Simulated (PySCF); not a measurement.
Write Cartesian coordinates for `CC[C@H]1C[SiH2]CCO1` as optimised with PBE0-D3(BJ)/def2-SVP.

```
atom  x, y, z in Å
C1    -2.6613    0.4708    1.2290
C2    -2.0339    0.2317   -0.1333
C3    -0.5782   -0.2033   -0.0614
C4     0.0130   -0.5055   -1.4440
Si5    1.8541   -0.8926   -1.3002
C6     2.4545    0.3446   -0.0082
C7     1.3975    0.4785    1.0901
O8     0.1298    0.8249    0.5991
H9    -2.0924    1.2314    1.7823
H10   -2.6657   -0.4504    1.8342
H11   -3.7022    0.8154    1.1377
H12   -2.0777    1.1525   -0.7402
H13   -2.5931   -0.5379   -0.6906
H14   -0.5204   -1.1256    0.5599
H15   -0.1157    0.3848   -2.0841
H16   -0.5387   -1.3304   -1.9232
H17    2.5723   -0.7578   -2.6056
H18    2.0481   -2.2918   -0.7973
H19    2.5981    1.3254   -0.4924
H20    3.4239    0.0513    0.4264
H21    1.3332   -0.4653    1.6722
H22    1.6756    1.2736    1.8003
```

Orientation and origin are arbitrary. Atoms count from 1 in this order. O8 (cyclic ether oxygen) is bent (angle 115.9°). Of the pairs four or more bonds apart, O8···H9 is among the closest relative to their van der Waals radii: 2.55 Å, 94 % of the sum of Bondi's values. The 6-membered ring C3–C4–Si5–C6–C7–O8 has internal angles of 103.2° to 115.9°; it is puckered, 0.24 Å rms from its mean plane, widest ring torsion 74°. Si5 (SiH2 silicon) is distorted tetrahedral (angles from 103.2° to 112.7°).

Bonds between heavy atoms (Å): C1–C2 1.519, C2–C3 1.521, C3–C4 1.534, C4–Si5 1.887, Si5–C6 1.887, C6–C7 1.530, C7–O8 1.403, C3–O8 1.412.

Computed with PBE0-D3(BJ)/def2-SVP geometry optimisation, gas phase in PySCF 2.14.0.

Point group: C1 (no symmetry element, even within 0.4 Å). Not checked by PBE0-D3(BJ)/def2-SVP frequencies. One conformer, not necessarily the lowest (C1–C2–C3–C4 177°, C2–C3–C4–Si5 175°, C3–C4–Si5–C6 -40°, C4–Si5–C6–C7 39°, Si5–C6–C7–O8 -55°).

Time and hardware: the PBE0-D3(BJ)/def2-SVP geometry optimisation behind this (22 atoms in its input) needed 4.2 min on one thread of Arm Neoverse N1, with a peak memory of 0.78 GiB. The host was shared, so the time is rough.
